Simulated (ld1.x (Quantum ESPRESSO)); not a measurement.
Cutoff test, titanium, TM

* Element: Ti (Z = 22)
* Generator: ld1.x (Quantum ESPRESSO) 7.5
* Type: norm-conserving Troullier–Martins (Kleinman–Bylander form)
* Functional: PBE
* Relativity: scalar-relativistic
* Frozen core: [Ne]
* Valence charge: 12
* Reference configuration: 3s2 3p6 3d2 4s2 4p0
* Partial waves: 3p (bound): rc 1.30 bohr; 3d (bound): rc 2.35 bohr; 3s (bound): rc 1.35 bohr
* Local potential: the s channel
* Core correction: Bessel-smoothed model core, default radius (core density twice the valence density)

Occupied shells without a wave of their own: 4s. They enter only through the test configuration that unscreens the potential, and ld1.x also counts them in the model core charge.

The pseudo-atom Hamiltonian at the reference potential is diagonalised in spherical Bessel functions j_l(qr) that vanish at 20 bohr, with q² up to the cutoff. All-electron valence levels (Ry): 3p -2.8562, 4p -0.1078, 3d -0.3130, 3s -4.6035, 4s -0.3283.

Problem. How do the lowest levels (Ry) of each channel move with the cutoff, and are there ghosts?

Solution.

| cutoff (Ry) | p #1 | p #2 | p #3 | d #1 | s #1 | s #2 | s #3 | f #1 | f #2 | Σ f·Δε (mRy) |
| --- | --- | --- | --- | --- | --- | --- | --- | --- | --- | --- |
| 8 | -1.7077 | -0.0531 | 0.0603 | 0.0329 | -4.4128 | -0.3173 | 0.0028 | 0.1040 | 0.2209 | 8020.9 |
| 12 | -2.2479 | -0.0760 | 0.0520 | 0.0229 | -4.4596 | -0.3362 | 0.0002 | 0.1040 | 0.2209 | 4628.1 |
| 18 | -2.6529 | -0.0957 | 0.0464 | -0.0509 | -4.4784 | -0.3381 | -0.0001 | 0.1040 | 0.2209 | 2009.1 |
| 25 | -2.8119 | -0.1058 | 0.0439 | -0.1890 | -4.5281 | -0.3395 | -0.0003 | 0.1040 | 0.2209 | 676.8 |
| 35 | -2.8528 | -0.1095 | 0.0430 | -0.2994 | -4.5857 | -0.3434 | -0.0007 | 0.1040 | 0.2209 | 88.1 |
| 40 | -2.8545 | -0.1098 | 0.0429 | -0.3103 | -4.5953 | -0.3446 | -0.0009 | 0.1040 | 0.2209 | 34.5 |
| 50 | -2.8548 | -0.1100 | 0.0429 | -0.3128 | -4.5977 | -0.3453 | -0.0010 | 0.1040 | 0.2209 | 21.0 |
| 60 | -2.8553 | -0.1100 | 0.0429 | -0.3129 | -4.5983 | -0.3453 | -0.0010 | 0.1040 | 0.2209 | 17.0 |
| 80 | -2.8561 | -0.1101 | 0.0429 | -0.3130 | -4.6018 | -0.3454 | -0.0010 | 0.1040 | 0.2209 | 4.4 |
| 100 | -2.8562 | -0.1101 | 0.0429 | -0.3130 | -4.6033 | -0.3455 | -0.0010 | 0.1040 | 0.2209 | 0.6 |
| 120 | -2.8562 | -0.1101 | 0.0429 | -0.3130 | -4.6033 | -0.3456 | -0.0010 | 0.1040 | 0.2209 | 0.4 |
| 400 | -2.8562 | -0.1101 | 0.0429 | -0.3130 | -4.6035 | -0.3456 | -0.0010 | 0.1040 | 0.2209 | 0.0 |

Result: no extra level below or beside the all-electron valence levels (p, d, s, f tested); 10 mRy is reached at 70 Ry and 1 mRy at 100 Ry.

ld1.x takes every shell without a wave as core, so the model core holds the 4s electrons as well and exchange and correlation see them twice. This cancels in the reference configuration, but the file is broken for other ones, and its errors say nothing about a proper core correction. Its largest configuration-test error is -2080 meV.

Run time: the run behind this took 1.2 s of wall time on one thread (processor not recorded).
